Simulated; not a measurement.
Values are calculated unless marked as measured or tabulated.
Species: Sg3+. Configuration: [Rn] 5f14 6d3. Level of theory: scalar-relativistic Kohn-Sham, PBEsol, spin-polarised, spherical densities, point nucleus; open shells are filled with parallel spins first (spin-orbit coupling, left out, can overturn this in heavy ions) (a radial shooting solver on a logarithmic mesh with Libxc functionals).

Normalised radial functions P(r) = r R(r), r in bohr:

r	6p down	5f down
0.001361	0.0070	0.0000
0.001845	0.0111	0.0000
0.0025	0.0176	0.0000
0.003388	0.0275	0.0000
0.004555	0.0421	0.0000
0.006173	0.0637	0.0001
0.008367	0.0937	0.0002
0.01134	0.1316	0.0006
0.01524	0.1714	0.0017
0.02066	0.2018	0.0047
0.028	0.1965	0.0128
0.03795	0.1241	0.0330
0.05143	-0.0281	0.0787
0.06915	-0.2040	0.1671
0.09371	-0.2757	0.3194
0.127	-0.0970	0.5144
0.1721	0.2496	0.6514
0.2314	0.3718	0.5603
0.3136	-0.0051	0.1159
0.4251	-0.5022	-0.5587
0.5761	-0.3811	-1.0848
0.7807	0.3658	-1.1637
1.05	0.9579	-0.8815
1.423	0.9530	-0.4945
1.928	0.5530	-0.2059
2.613	0.1950	-0.0607
3.513	0.0402	-0.0119
4.761	0.0038	-0.0012
6.453	0.0001	0.0000

6p down: eigenvalue -67.131 eV, 4 radial nodes at r = 0.0490, 0.139, 0.313, 0.682 bohr, <r> = 1.35 bohr, 90 % of the charge inside 1.93 bohr. 5f down: eigenvalue -57.357 eV, 1 radial node at r = 0.332 bohr, <r> = 0.857 bohr, 90 % of the charge inside 1.32 bohr.

Cost: the calculation behind this took 0.32 s (wall time) on one thread (processor not recorded).
